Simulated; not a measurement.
Energy profile

The step: CH₂F₂ ([F][CH2][F]) + SiH₃ → CHF₂ ([F][CH][F]) + SiH₄; bonds formed: H1–Si5; bonds broken: H1–C2 (atoms numbered as in the saddle structure below).

| atom | x (Å) | y (Å) | z (Å) |
| --- | --- | --- | --- |
| H1 | -0.1470 | -0.0606 | 0.0341 |
| C2 | -1.1167 | -0.0297 | -1.1968 |
| F3 | -0.5055 | -0.7443 | -2.1371 |
| F4 | -1.1796 | 1.2487 | -1.5569 |
| Si5 | 1.0035 | -0.0064 | 1.1879 |
| H6 | -2.0951 | -0.4375 | -0.9324 |
| H7 | 2.1215 | 0.8519 | 0.7178 |
| H8 | 0.4208 | 0.5612 | 2.4327 |
| H9 | 1.4985 | -1.3834 | 1.4506 |

Electronic energies by CCSD(T) at an estimated basis limit (MP2 extrapolated from triple and quadruple zeta, plus CCSD(T) − MP2 in triple zeta), on PBE0-D4/def2-TZVP structures; CH₅F₂Si, doublet; no counterpoise correction; spin–orbit coupling, which lowers free halogen atoms and radicals such as OH and SH, is left out. Program: an electronic-structure code. Basis: def2-TZVPP and def2-QZVPP. Cores are frozen in the correlated methods; orbitals are unrestricted. Extrapolation: Hartree–Fock as exp(−7.88 √X), correlation as X^−2.97.

Problem. Give the profile in kcal/mol, counted from the separated reactants. (An estimate is asked for; the value comes from the calculation.)

Solution. By the calculation:
```csv
point,kcal/mol
"separated: CH₂F₂ (linked as [F][CH2][F]; H1, C2, F3, F4, H6; singlet) + SiH₃ (Si5, H7, H8, H9; doublet)",0.00
start structure,-1.03
saddle,22.09
end structure,11.51
"separated: SiH₄ (H1, Si5, H7, H8, H9; singlet) + CHF₂ (linked as [F][CH][F]; C2, F3, F4, H6; doublet)",12.38
```

No T1 diagnostic of these runs exceeds 0.016. ⟨S²⟩ of the unrestricted Hartree–Fock references: 0.75 to 0.78 (a pure state has 0.75).

Radical steps of this kind take place in plasma deposition and etching.

For scale, one of the runs: CCSD(T)/def2-TZVPP, 205 basis functions, launched by `dft run in.yaml --threads 8 --pin off --events-out ev --progress --plain --max-ram 19148MiB`. The run took 32 s on 8 CPU threads of an Intel Xeon 6975P-C (shared host), with 7.8 GiB of host memory at its peak.
